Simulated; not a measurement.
Correlation energies from several functionals, in hartree. Species: Xe [Xe]; Mg+ [Ne] 3s1; Mn [Ar] 3d5 4s2. Method: non-relativistic Kohn-Sham, PBE, spin-polarised, spherical densities, point nucleus; computed with a radial shooting solver on a logarithmic mesh with Libxc functionals. Every spin shell is full or empty, so the densities are truly spherical. Functionals are evaluated on that one density, not self-consistently.

functional       Xe       Mg+        Mn
PW92        -5.1784  -0.84178   -2.0527
VWN5        -5.2004  -0.84608   -2.0627
PZ          -5.1791  -0.83863   -2.0420
Wigner      -2.8816  -0.53701   -1.2141
Chachiyo    -5.1111  -0.82601   -2.0124
PBE         -2.9169  -0.38204   -1.0422
LYP         -2.7456  -0.42831   -1.0853
PW91        -3.1476  -0.42079   -1.1376
AM05        -4.8290  -0.75841   -1.8799
OP (B88)    -2.6664  -0.41776   -1.0370
TPSS        -2.9189  -0.38350   -1.0469
SCAN        -2.9061  -0.37947   -1.0584
r2SCAN      -2.9247  -0.38251   -1.0664
Tao-Mo      -2.8186  -0.34423  -0.98264

Cost: 3 timed runs behind this took 0.19 to 0.33 s of wall time each, on one thread (processor not recorded).
